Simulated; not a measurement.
Reactions of C2H5FOSe (`CC(O)(F)[SeH]`).

Computed with an electronic-structure code on PBE0-D4/def2-TZVP structures; ΔE is electronic, products minus reactants. CBS: MP2 limit from def2 TZ/QZ plus the TZ coupled-cluster correction, frozen cores. This one scheme is used for every species, atoms too. Functionals use def2-TZVPP. No spin–orbit coupling; open shells (•) take unrestricted orbitals. Spin–orbit coupling would lower the free atoms: a little for C, F, O; clearly for Se. def2 core potentials past Kr. For Ge, Sb, Se outer-core shells are correlated without core-valence functions, so the limit isn't a true one: a few kJ/mol of doubt a bond, and 10 to 20 or more in all where bonds break to atoms. Scalar relativity is left out up to krypton. Each species was taken in one conformer, which may not be the lowest.

```
                                                                        reaction  HF/CBS(def2) (kJ/mol)  ωB97M-V (kJ/mol)  CCSD(T)/CBS(def2) (kJ/mol)
                              `CC(O)(F)[SeH]` → `[CH2]` (triplet) + `OC(F)[SeH]`                    309               464                         462
                                     `CC(O)(F)[SeH]` + PH₃ → `P[SeH]` + `CC(O)F`                    -78               -58                         -60
                                   `CC(O)(F)[SeH]` → 2 C• + F• + 5 H• + O• + Se•                   2517              3644                        3649
                                                 `CC(O)(F)[SeH]` → `COC(F)[SeH]`                     61                75                          78
                                       `CC(O)(F)[SeH]` + H₂ → `OC(F)[SeH]` + CH₄                    -65               -43                         -41
           `CC(O)(F)[SeH]` + `[CH3][SbH][SH]` → `C[CH2][SbH][SH]` + `OC(F)[SeH]`                     29                32                          29
`CC(O)(F)[SeH]` + `[Cl][GeH]([Cl])[Cl]` → `[Cl][Ge]([Cl])([Cl])[SeH]` + `CC(O)F`                   -112              -101                        -103
                     `CC(O)(F)[SeH]` + `FCO[SiH3]` → `FCO[SiH2][SeH]` + `CC(O)F`                   -128              -116                        -119
                   `CC(O)(F)[SeH]` + `[SiH3]BCl` → `[SiH3]B(Cl)[SeH]` + `CC(O)F`                   -129              -126                        -132
           `CC(O)(F)[SeH]` + `C=[C]([AlH2])S` → `C=[C]([AlH2])SC` + `OC(F)[SeH]`                     35                33                          34
```

Largest T1 diagnostic: 0.014, for `[SiH3]BCl`.

Wall times of runs on species here (2 to 12 atoms): PBE0-D4/def2-TZVPP single point (19 runs), 0.05 to 12 s each on 2 to 4 threads; B97M-V/def2-TZVPP single point (14 runs), 0.15 to 29 s each on 2 to 4 threads; wB97M-V/def2-TZVPP single point (19 runs), 0.15 to 36 s each on 2 to 4 threads; PBE0-D4/def2-TZVP relaxation (19 runs), 0.15 s to 2 min each on 2 to 4 threads; CCSD(T)/def2-TZVPP single point (19 runs), 0.1 s to 5.4 min each on 2 to 4 threads, plus one NVIDIA H100 GPU for one of the runs; PBE0-D4/def2-TZVP vibrational analysis (14 runs), 0.15 s to 5.5 min each on 2 to 4 threads. They ran on various AMD EPYC, Arm Neoverse and Intel Xeon processors (where recorded). Some hosts and some GPUs were shared, and the program was a development build.
